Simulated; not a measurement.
The neptunium ion Np3+, 90 electrons, occupied as [Rn] 5f3 7s1 (not the ground configuration).

Method: Dirac Kohn-Sham, PBEsol, spin-unpolarised, spherical densities, point nucleus; open shells fill j = l - 1/2 first; computed with a radial shooting solver on a logarithmic mesh with Libxc functionals.

Energy parts (hartree):
| part | energy |
|---|---|
| total | -28870.8192 |
| kinetic | 35649.9694 |
| electron-nucleus | -74689.0166 |
| Hartree | 10648.5026 |
| exchange-correlation | -480.2746 |

Orbitals (lengths in bohr, moments of r in powers of bohr; r(90%) holds 90 % of the orbital's charge):
orbital  occ.  eigenvalue (hartree)      <r>   <1/r>  r(90%)       <r^4>
1s1/2       2             -4370.620  0.01342   125.5  0.0249   1.845e-07
2s1/2       2             -820.5077  0.05556   31.78  0.0880  0.00002491
2p1/2       2             -791.3171  0.04494   31.65  0.0762  0.00001422
2p3/2       4             -642.8496  0.05531   23.07  0.0899  0.00002736
3s1/2       2             -208.6947   0.1448   11.54   0.214   0.0008862
3p1/2       2             -195.4688   0.1359   11.43   0.206   0.0007510
3p3/2       4             -161.1623   0.1546   9.156   0.232    0.001209
3d3/2       4             -140.3835   0.1332   9.061   0.207   0.0007631
3d5/2       6             -133.4680   0.1387   8.609   0.214   0.0008740
4s1/2       2             -54.35531   0.3144   4.945   0.450     0.01790
4p1/2       2             -48.38822   0.3126   4.829   0.453     0.01820
4p3/2       4             -39.39031   0.3494   4.048   0.505     0.02804
4d3/2       4             -29.93731   0.3457   3.870   0.512     0.02925
4d5/2       6             -28.28902   0.3567   3.711   0.527     0.03294
4f5/2       6             -15.85686   0.3448   3.449   0.534     0.03448
4f7/2       8             -15.42318   0.3502   3.389   0.542     0.03652
5s1/2       2             -13.01830   0.6529   2.203   0.922      0.3184
5p1/2       2             -10.68295   0.6784   2.089   0.965      0.3809
5p3/2       4              -8.51620   0.7573   1.799    1.08      0.5912
5d3/2       4              -5.10344   0.8442   1.580    1.23      0.9843
5d5/2       6              -4.77990   0.8717   1.520    1.27       1.120
6s1/2       2              -2.85549    1.416  0.9446    2.00       7.063
6p1/2       2              -2.15532    1.563  0.8456    2.23       10.81
6p3/2       4              -1.76912    1.768  0.7308    2.52       17.69
5f5/2       3              -1.20847    1.278   1.028    2.01       7.280
5f7/2       0              -1.16857    1.306   1.005    2.06       7.976
7s1/2       1              -0.88281    3.132  0.4089    4.40       164.0

The highest occupied level is 7s1/2 at -24.023 eV. The configuration is held as typed, so some empty levels lie below it. The density falls to 0.001 e/bohr^3 at r = 4.17 bohr.

Cost: the calculation behind this took 0.24 s of wall time on one thread (processor not recorded).
